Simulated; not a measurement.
Reactions of CH₉BSiSn, SMILES `[BH2][SnH]([CH3])[SiH3]`.

Gas-phase electronic energies from the program, PBE0-D4/def2-TZVP geometries. CCSD(T)/CBS adds triple-zeta CCSD(T) − MP2 to the extrapolated MP2 energy (def2 sets, frozen cores). This one scheme is used for every species. DFT in def2-TZVPP. def2 core potentials past Kr. For Sn outer-core shells are correlated without core-valence functions, which leaves a few kJ/mol of doubt a bond. One conformer a species, not always the lowest.

```tsv
reaction	MP2/CBS(def2) (kJ/mol)	PBE0-D4 (kJ/mol)
`[BH2][SnH]([CH3])[SiH3]` + `O[CH2][AlH][Cl]` → `[SiH3]O[CH2][AlH][Cl]` + `[BH2][SnH2][CH3]`	-63	-52
`[BH2][SnH]([CH3])[SiH3]` + `CBF` → `BB(C)F` + `[CH3][SnH2][SiH3]`	25	12
`[BH2][SnH]([CH3])[SiH3]` + `OB(F)O[SiH3]` → `COB(F)O[SiH3]` + `[BH2][SnH2][SiH3]`	92	73
`[BH2][SnH]([CH3])[SiH3]` + `C[SiH](N)O` → `C[Si](N)(O)[SiH3]` + `[BH2][SnH2][CH3]`	50	36
```

Give the CCSD(T)/CBS values in the same order. (An estimate is asked.)

Computed: -62, 20, 81, 43 kJ/mol.

Largest T1 diagnostic: 0.014, for `[BH2][SnH2][SiH3]`.

Wall times of runs on species here: PBE0-D4/def2-TZVP vibrational analysis (9 runs), 48 s to 4.2 min each. They ran on 2 to 4 threads of various AMD EPYC, Arm Neoverse and Intel Xeon processors (where recorded). Some shared hosts; development build.
